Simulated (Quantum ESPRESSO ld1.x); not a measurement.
U47+, configuration [Kr] 4d9. All-electron calculation, scalar-relativistic Kohn-Sham, LDA (Slater exchange, Perdew-Zunger correlation), spin-polarised, spherical densities, point nucleus; open shells are filled with parallel spins first. Program: ld1.x of Quantum ESPRESSO 7.5.

Unscreened Slater integrals over Kohn-Sham orbitals (cm^-1). They are taken over the spin-up orbitals.

integral,value
"F0(4d,4d)",621850
"F2(4d,4d)",316200
"F4(4d,4d)",215400
"F0(4d,4p)",620560
"F2(4d,4p)",317020
"G1(4d,4p)",393970
"G3(4d,4p)",252470
"F0(4d,4s)",636520
"G2(4d,4s)",316900
"F0(4d,3d)",796830
"F2(4d,3d)",236810
"F4(4d,3d)",119290
"G0(4d,3d)",74326
"G2(4d,3d)",95702
"G4(4d,3d)",75716
"F0(4p,4p)",621130
"F2(4p,4p)",322540
"F0(4p,4s)",636650
"G1(4p,4s)",426030
"F0(4p,3d)",787630
"F2(4p,3d)",226390
"G1(4p,3d)",72639
"G3(4p,3d)",73759
"F0(4s,4s)",654160
"F0(4s,3d)",818280
"G2(4s,3d)",79321
"F0(3d,3d)",1452100
"F2(3d,3d)",743250
"F4(3d,3d)",479010

Derived for the open shells (J is the average intra-shell exchange parameter used in DFT+U). 4d: Racah B = F2/49 - 5 F4/441 = 4011 cm^-1, C = 35 F4/441 = 17100 cm^-1, C/B = 4.26, F4/F2 = 0.681, J = (F2 + F4)/14 = 37970 cm^-1.

Time and hardware: the run behind this needed 0.75 s of wall time on one thread (processor not recorded).
